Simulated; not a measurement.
Basis sets compared for cis-Cu(acnac)2 (C₁₀H₁₆CuN₂O₂). Total charge 0; doublet. Geometry PBE-D4/def2-SVP. The program on 2 threads of AMD EPYC 7R13 on a shared host and a share (18 GiB) of an NVIDIA H100 80GB HBM3; times are rough, and most runs start from earlier orbitals.

Cartesian coordinates in Å:
```
Cu -0.008 -0.006 0.000
O -1.925 0.411 -0.203
C -2.461 1.228 -1.029
C -3.971 1.329 -0.937
C -1.772 2.008 -1.982
C -0.367 1.991 -2.159
C 0.239 2.884 -3.223
N 0.449 1.232 -1.437
H -4.398 2.049 -1.659
H -4.417 0.328 -1.110
H -4.257 1.628 0.092
H -2.361 2.670 -2.630
H -0.528 3.460 -3.772
H 0.810 2.279 -3.958
H 0.951 3.603 -2.766
H 1.435 1.346 -1.701
O -0.636 -1.246 1.400
C 0.077 -1.999 2.150
C -0.708 -2.842 3.136
C 1.484 -2.095 2.123
C 2.315 -1.360 1.244
C 3.815 -1.570 1.321
N 1.848 -0.496 0.351
H -0.060 -3.464 3.781
H -1.332 -2.180 3.770
H -1.409 -3.499 2.581
H 1.967 -2.785 2.827
H 4.096 -2.278 2.122
H 4.333 -0.607 1.511
H 4.199 -1.967 0.358
H 2.592 -0.052 -0.200
```

Single mean-field runs in def2-TZVP are fitted with def2-universal-jkfit. No other spin state of charge 0 was run.

Binding counts from free atoms (Cu doublet, O triplet, C triplet, N quartet, H doublet) in the same basis, without a counterpoise term.

```json
{"level": "PBE-D4/def2-SVP", "functions": "307", "energy (Eh)": "-2289.5339", "HOMO (eV)": "-4.06", "LUMO (eV)": "-3.08", "binding per atom (eV)": "4.66", "wall time": "6 s"}
{"level": "PBE0-D4/def2-SVP", "functions": "307", "energy (Eh)": "-2289.5778", "HOMO (eV)": "-5.62", "LUMO (eV)": "-1.61", "binding per atom (eV)": "4.54", "wall time": "5.5 s"}
```

Estimate the rows for PBE-D4/def2-TZVP (with forces), PBE0-D4/def2-TZVP.


```
                         level  functions  energy (Eh)  HOMO (eV)  LUMO (eV)  binding per atom (eV)  wall time
PBE-D4/def2-TZVP (with forces)        575   -2290.4927      -4.21      -3.20                   4.57        8 s
             PBE0-D4/def2-TZVP        575   -2290.5201      -5.75      -1.55                   4.46        6 s
```
